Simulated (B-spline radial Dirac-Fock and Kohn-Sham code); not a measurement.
# X-ray scattering factor of Nb¹⁹⁺

System: niobium as Nb¹⁹⁺, configuration [Ar] 3d4.

These are calculated numbers from a radial finite-basis atomic code; the model is configuration-average Dirac-Fock orbitals. f₀ is the Fourier transform of the spherical electron density, S the Waller-Hartree incoherent function, and s = sin θ/λ.

```
s (Å⁻¹)      f₀       S
      0  22.000   0.000
   0.09  21.857   0.136
   0.11  21.787   0.203
   0.13  21.704   0.282
   0.15  21.607   0.374
   0.18  21.437   0.534
   0.21  21.239   0.720
   0.25  20.933   1.006
    0.3  20.489   1.417
   0.36  19.874   1.978
   0.42  19.184   2.599
    0.5  18.172   3.490
    0.6  16.815   4.657
   0.71  15.279   5.944
   0.84  13.512   7.394
      1  11.546   9.003
   1.19   9.635  10.627
   1.41   8.020  12.150
   1.67   6.777  13.561
   1.99   5.838  14.904
   2.36   5.078  16.123
    2.8   4.278  17.273
   3.33   3.387  18.330
```

f₀ starts at the number of electrons, 22, and has fallen to half at s ≈ 1.05 Å⁻¹. The sum of ⟨r²⟩ over the electrons is 2.404 bohr².
